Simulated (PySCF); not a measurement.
Lowest singlet excitation (eV) of eight silicon and germanium compounds: TDDFT-PBE beside TDDFT-ωB97X, computed with PySCF for isolated molecules in the bases named; differences from unrounded values. The eight are the first of their class met in an unordered collection, after screening for sound electronic states; none was chosen by its value. Each molecule has one DFT geometry for both levels.

| molecule | basis | TDDFT-ωB97X |
|---|---|---|
| C₃H₆FNSi, SMILES C1[SiH2]C[C@@H](N=1)F | def2-SVPD | 4.38 |
| C2H9FSi2, SMILES CC[SiH2][SiH2]F | def2-SVPD | 6.44 |
| Si(F)(OH)2(NH2) (FH₄NO₂Si), SMILES N[Si](O)(O)F | def2-SVPD | 7.44 |
| Si(Cl)2(H)(NHMe) (CH₅Cl₂NSi), SMILES Cl[SiH](Cl)NC | def2-SVPD | 6.86 |
| C3H8OSi, SMILES C=C[SiH2]OC | def2-SVPD | 6.98 |
| C2H6FNOSi, SMILES N[Si]1(F)COC1 | def2-SVPD | 7.12 |
| C₂H₆F₂OSi, SMILES F[SiH](COC)F | def2-SVPD | 7.48 |
| C₂H₈OSi₂, SMILES [Si@@H]1(C)[SiH2]OC1 | def2-SVPD | 6.19 |

Q: Estimate the TDDFT-PBE values and say how TDDFT-PBE differs from TDDFT-ωB97X over the set. (Estimate from the structure and the level; the computed values follow.)

A: 
| molecule | TDDFT-PBE | difference |
|---|---|---|
| C₃H₆FNSi, SMILES C1[SiH2]C[C@@H](N=1)F | 4.09 | -0.29 |
| C2H9FSi2, SMILES CC[SiH2][SiH2]F | 5.73 | -0.72 |
| Si(F)(OH)2(NH2) (FH₄NO₂Si), SMILES N[Si](O)(O)F | 5.85 | -1.59 |
| Si(Cl)2(H)(NHMe) (CH₅Cl₂NSi), SMILES Cl[SiH](Cl)NC | 5.43 | -1.43 |
| C3H8OSi, SMILES C=C[SiH2]OC | 5.16 | -1.81 |
| C2H6FNOSi, SMILES N[Si]1(F)COC1 | 5.24 | -1.88 |
| C₂H₆F₂OSi, SMILES F[SiH](COC)F | 6.01 | -1.48 |
| C₂H₈OSi₂, SMILES [Si@@H]1(C)[SiH2]OC1 | 5.27 | -0.92 |
TDDFT-PBE lies below TDDFT-ωB97X in 8 and above it in 0 of the eight; the mean signed difference is -1.27 and the largest -1.88 eV.
